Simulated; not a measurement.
Task: These are the eigenvalues of the occupied orbitals of an atom or ion with whole-number occupations (eV). All-electron calculation, Dirac Kohn-Sham, PBE, spin-unpolarised, spherical densities, point nucleus. Program: a radial shooting solver on a logarithmic mesh with Libxc functionals.

1s1/2: -106913.1
2s1/2: -19732.93
2p1/2: -19003.33
2p3/2: -15751.90
3s1/2: -4935.960
3p1/2: -4605.750
3p3/2: -3863.271
3d3/2: -3335.945
3d5/2: -3182.862
4s1/2: -1242.654
4p1/2: -1095.639
4p3/2: -905.4480
4d3/2: -669.9929
4d5/2: -634.7553
4f5/2: -326.2464
4f7/2: -317.3714
5s1/2: -283.4595
5p1/2: -228.2073
5p3/2: -185.5442
5d3/2: -105.1926
5d5/2: -99.0135
6s1/2: -61.8759
6p1/2: -46.3674
6p3/2: -39.3271

Which element is it, and in what charge state? The configuration may be excited. Open shells, if any, are shared by 2j + 1.

Result: Z = 89, actinium, charge +3: Ac3+ in [Rn]. The list shows which subshells hold electrons but not how many an open one holds; the 1s level, -3929 hartree, gives Z - s = 88.6 by -(Z - s)^2/2, which with screening and relativity narrows Z to a few neighbours, and the depths of the outer levels then fix element, charge and occupations together.

The calculation behind this took 0.21 s (wall time) on one thread (processor not recorded).
